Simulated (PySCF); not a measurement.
The same groups moved round the core (azulene boryl). All species are isolated molecules in the gas phase. One relaxed conformer stands for each flexible species; it need not be the lowest. Strings in code marks are SMILES.

Method: ωB97X-D3(BJ)/def2-TZVP // PBE0-D3(BJ)/def2-SVP (PySCF 2.14.0). Delta-SCF ions had no search for a lower state. Excitations are Tamm–Dancoff values on a coarser integration grid. The basis has no diffuse functions, so Rydberg states are missing or too high.

```json
[
 {"species": "`Bc1cc2cccccc-2c1`", "S1 excitation (TDA) (eV)": "2.25", "S1 oscillator strength": "0.019", "vertical ionisation energy (Delta-SCF) (eV)": "7.41", "HOMO (eV)": "-7.80", "LUMO (eV)": "-1.01"},
 {"species": "`Bc1ccc2cccc-2cc1`", "S1 excitation (TDA) (eV)": "2.21", "S1 oscillator strength": "0.018", "vertical ionisation energy (Delta-SCF) (eV)": "7.43", "HOMO (eV)": "-7.81", "LUMO (eV)": "-1.17"},
 {"species": "`Bc1ccc2cccccc1-2`", "S1 excitation (TDA) (eV)": "2.78", "S1 oscillator strength": "0.008", "vertical ionisation energy (Delta-SCF) (eV)": "7.66", "HOMO (eV)": "-8.04", "LUMO (eV)": "-0.55"},
 {"species": "`c12cccc-2cc(ccc1)B`", "S1 excitation (TDA) (eV)": "2.68", "S1 oscillator strength": "0.018", "vertical ionisation energy (Delta-SCF) (eV)": "7.55", "HOMO (eV)": "-7.92", "LUMO (eV)": "-0.70"},
 {"species": "`Bc1ccccc2cccc1-2`", "S1 excitation (TDA) (eV)": "2.12", "S1 oscillator strength": "0.019", "vertical ionisation energy (Delta-SCF) (eV)": "7.38", "HOMO (eV)": "-7.76", "LUMO (eV)": "-1.06"}
]
```
